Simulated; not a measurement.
A set of 12 reactions (ligand exchange), with CCSD(T)/CBS values in kJ/mol:

```csv
reaction,ΔE
`[OH][In]([F])[O][SiH3]` + `[OH][Al]([OH])[Br]` → `[OH][Al]([Br])[O][SiH3]` + `[OH][In]([OH])[F]`,-6.9
`C[CH](C)[Al]([F])[F]` + `N=C=O` → `O=C=[N][Al]([F])[F]` + `CCC`,-151.5
`[OH][In]([F])[O][SiH3]` + HCl → `[F][In]([Cl])[O][SiH3]` + H₂O,-84.5
`[OH][In]([F])[O][SiH3]` + `[BH2][AlH][OH]` → `[BH2][AlH][O][SiH3]` + `[OH][In]([OH])[F]`,-6.7
`[OH][Ta]([OH])([OH])([OH])[Cl]` + `CNC` → `C[N](C)[Ta]([OH])([OH])([OH])[OH]` + HCl,74.3
`CO[CH](C)[AlH2]` + `C[SiH](O)F` → `C[SiH](F)[O][AlH2]` + `CCOC`,-203.2
`CC(C)(C)[NH][Ga]([Cl])[Cl]` + HCl → `[Cl][Ga]([Cl])[Cl]` + `CC(C)(C)N`,-56.0
`C[CH](C)[Al]([F])[F]` + `CC(C)N` → `CC(C)[NH][Al]([F])[F]` + `CCC`,-104.5
`CN(C)BS` + NH₃ → `CN(C)BN` + H₂S,-20.6
`C[O][GeH2][O]C` + H₂S → `C[O][GeH2][SH]` + CH₃OH,-12.7
`CN(C)BS` + H–F → `FBS` + `CNC`,0.5
`[OH][In]([F])[O][SiH3]` + H–F → `[F][In]([F])[O][SiH3]` + H₂O,-16.8
```

Gas-phase electronic energies from the program, PBE0-D4/def2-TZVP geometries. CCSD(T)/CBS adds triple-zeta CCSD(T) − MP2 to the extrapolated MP2 energy (def2 sets, frozen cores). This one scheme is used for every species. Functionals use def2-TZVPP. B3LYP here is the variant with VWN-RPA as its local correlation; programs differ in this. Elements past krypton have def2 core potentials. For Br, Ga, Ge, In, Ta outer-core shells are correlated without core-valence functions, which leaves a few kJ/mol of doubt a bond. Scalar relativity is left out up to krypton. Each species was taken in one conformer, which may not be the lowest.

**Question.** Give the mean, mean absolute and largest difference (level minus CCSD(T)/CBS, kJ/mol) for: r2SCAN-D4, PBE0-D4, B3LYP-D4, ωB97X-V, ωB97M-V, B2PLYP, B3LYP, HF/def2-TZVPP, SCS-MP2/def2-TZVPP, CCSD/def2-TZVPP, CCSD(T)/def2-TZVPP, MP2/def2-QZVPP, HF/CBS(def2), CCSD/CBS(def2). (Best estimate.)

**Answer.** The program gave:
| level | mean | mean absolute | largest |
| --- | --- | --- | --- |
| r2SCAN-D4 | -2.0 | 4.1 | -11.3 |
| PBE0-D4 | 0.0 | 5.7 | 11.2 |
| B3LYP-D4 | -2.2 | 3.5 | -8.7 |
| ωB97X-V | -1.4 | 4.4 | -12.5 |
| ωB97M-V | -1.2 | 4.7 | -10.2 |
| B2PLYP | -3.2 | 5.1 | -13.4 |
| B3LYP | -4.6 | 7.5 | -21.3 |
| HF/def2-TZVPP | -12.9 | 19.3 | -37.0 |
| SCS-MP2/def2-TZVPP | -1.8 | 3.7 | -8.3 |
| CCSD/def2-TZVPP | -2.6 | 3.5 | -8.2 |
| CCSD(T)/def2-TZVPP | -0.7 | 2.1 | -7.5 |
| MP2/def2-QZVPP | 0.2 | 2.2 | 5.2 |
| HF/CBS(def2) | -13.3 | 20.0 | -37.1 |
| CCSD/CBS(def2) | -2.0 | 2.8 | -5.3 |

The largest T1 diagnostic in the set is 0.018, for `N=C=O` (customary mark 0.02).

CCSD(T)/CBS is a level of theory with its own doubt, and the functionals carry their triple-zeta basis error, so these figures describe this set and don't rank the functionals.

Wall-clock times of runs on species here (2 to 18 atoms): PBE0-D4/def2-TZVPP single point (35 runs), 0.15 to 8 s each on 2 to 4 threads, plus one NVIDIA H100 GPU for 3 of the runs; wB97X-V/def2-TZVPP single point (35 runs), 0.4 to 18 s each on 2 to 4 threads, plus one NVIDIA H100 GPU for 3 of the runs; MP2/def2-QZVPP single point (26 runs), 3.1 to 71 s each on 2 to 4 threads, plus one NVIDIA H100 GPU for 4 of the runs; PBE0-D4/def2-TZVP vibrational analysis (30 runs), 0.8 s to 7.5 min each on 2 to 4 threads. They ran on various AMD EPYC, Arm Neoverse and Intel Xeon processors (where recorded). Some hosts and some GPUs were shared with other jobs. The program was a development build.
